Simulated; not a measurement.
`CNB(C)C` + `C=S` → `CB(C)C=S` + CH₃NH₂  (formal exchange of groups at a B–N bond)

Computed with an electronic-structure code on PBE0-D4/def2-TZVP structures; ΔE is electronic, products minus reactants. CCSD(T)/CBS is the MP2 limit (def2-TZVPP, def2-QZVPP) plus CCSD(T) − MP2 in def2-TZVPP, frozen cores. This one scheme is used for every species. Functionals use def2-TZVPP. B3LYP here is the variant with VWN-RPA as its local correlation; programs differ in this. Each species was taken in one conformer, which may not be the lowest.

```csv
level,ΔE (kcal/mol),difference from CCSD(T)/CBS
PBE-D4,25.7,-1.9
r2SCAN-D4,25.7,-1.9
B3LYP-D4,27.0,-0.6
ωB97X-V,27.2,-0.4
r2SCAN,25.7,-1.9
MP2/def2-TZVPP,27.9,0.3
MP2/def2-QZVPP,27.5,-0.1
SCS-MP2/def2-QZVPP,27.8,0.2
MP2/CBS(def2),27.2,-0.4
CCSD/CBS(def2),27.7,0.1
CCSD(T)/CBS,27.6,0
```

Largest T1 diagnostic among the species: 0.016.

In def2-TZVPP, CCSD(T) changes the Hartree–Fock value by +1.3 kcal/mol (the triples alone add −0.1 kcal/mol) and MP2 changes it by +0.9 kcal/mol.

CCSD(T)/CBS has its own doubt, a few kJ/mol and more with outer-core shells, so smaller differences from it don't rank the levels.

Wall times of runs on species here (4 to 15 atoms): PBE-D4/def2-TZVPP single point (4 runs), 0.7 to 3.2 s each; CCSD(T)/def2-TZVPP single point (4 runs), 1.8 s to 15 min each. They ran on 2 to 4 threads of Arm Neoverse V1 or Arm Neoverse V2 (where recorded). Some hosts were shared, and the program was a development build.
